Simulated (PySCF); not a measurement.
Compound: C₃H₉AlS.
Geometry (PBE0-D3(BJ)/def2-SVP, Å), atoms numbered from 1 in this order:
```xyz
14
C3H9AlS angstrom
C     -2.4499   -0.1423   -0.1096
C     -1.6337   -0.3022    1.1565
S     -0.0463   -1.1883    0.8776
Al     1.3022    0.4518    0.3673
C      3.1480    0.0222   -0.0957
H     -3.4260    0.3185    0.1136
H     -1.9302    0.5015   -0.8363
H     -2.6292   -1.1148   -0.5912
H     -1.4313    0.6734    1.6235
H     -2.1734   -0.9084    1.8994
H      0.6793    1.9158    0.4316
H      3.7262    0.9116   -0.3912
H      3.1888   -0.7007   -0.9273
H      3.6676   -0.4480    0.7563
```

Computed with PySCF, PBE0-D3(BJ)/def2-SVP geometry optimisation, gas phase.

Which atoms are bound to Al4, and at what distances?

3 atoms: H11 1.592 Å, C5 1.951 Å, S3 2.184 Å. The nearest atom not counted as bound is H14, at 2.56 Å (others tie with it).

List the angles at Al4.

```csv
angle,degrees,distance of the outer atoms (Å)
C5–Al4–H11,125.6,3.16
S3–Al4–C5,118.3,3.55
S3–Al4–H11,116.1,3.22
```

What is the shape at Al4?

Planar: angles 125.6°, 118.3° and 116.1°, sum 360.0°, 0.01 Å off the plane of its three neighbours.

What are the other bond lengths?

C1–C2 1.515 Å; C2–S3 1.839 Å; C1–H6, C1–H7, C1–H8 1.101 Å; C2–H9, C2–H10 1.100 Å; C5–H12, C5–H13, C5–H14 1.102 Å.

Give some angles away from the centre.

C1–C2–S3 112.9°, C2–S3–Al4 101.9°.

What are the rotational constants (commonest isotopes, rigid rotor)?

A = 7008, B = 1412, C = 1286 MHz: a near-prolate asymmetric top.

Point group: C1 (no symmetry element, even within 0.4 Å). Charge 0, singlet. No frequency check.

Time: 30 s; peak memory 0.51 GiB. Hardware: Arm Neoverse V1, one thread (shared host). These figures are those of the optimisation.

One conformer stands for the species.
